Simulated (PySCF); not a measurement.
# From computed data to an observable: dipole moment from atomic charges

Al(F)2(OH)(OH2) (AlF2H3O2), SMILES O.[OH][Al]([F])[F] (of its parts, which are bonded in the computed structure), neutral, multiplicity 1. Atoms are numbered in the order given.

```xyz
8

Al     0.1641    -0.1102    -0.1848
F      1.1310     1.2544    -0.0237
F      0.4540    -1.3508     0.9056
O     -0.4576    -0.5490    -1.7024
H     -0.3432    -0.0485    -2.5130
O     -1.2651     0.6485     0.9498
H     -1.3437     0.0545     1.7164
H     -0.9293     1.4982     1.2833
```

Geometry optimised at B3LYP-D3(BJ)/def2-SVP. One conformer was computed; it need not be the lowest.

Charges (e) from PySCF with PBE0/def2-TZVP:

| atom | Mulliken | IAO |
|---|---|---|
| Al1 | 0.747 | 1.486 |
| F2 | -0.394 | -0.609 |
| F3 | -0.391 | -0.607 |
| O4 | -0.576 | -0.853 |
| H5 | 0.320 | 0.371 |
| O6 | -0.477 | -0.607 |
| H7 | 0.387 | 0.410 |
| H8 | 0.385 | 0.409 |

The dipole moment of the full density is 4.03 D.

Problem. What dipole moment does each set of point charges give, and which comes closer to that of the density?

Solution. 
μ = Σ q r, and 1 e Å = 4.8032 D.
Mulliken: Σ q r = (-0.621, 0.541, 0.399) e Å, |μ| = 4.40 D.
IAO: Σ q r = (-0.621, 0.584, 0.362) e Å, |μ| = 4.45 D.
Mulliken comes closer in size. Point charges leave out the atoms' own dipoles (lone pairs, polarised bonds); fits to the potential absorb them, partitions of the density don't.
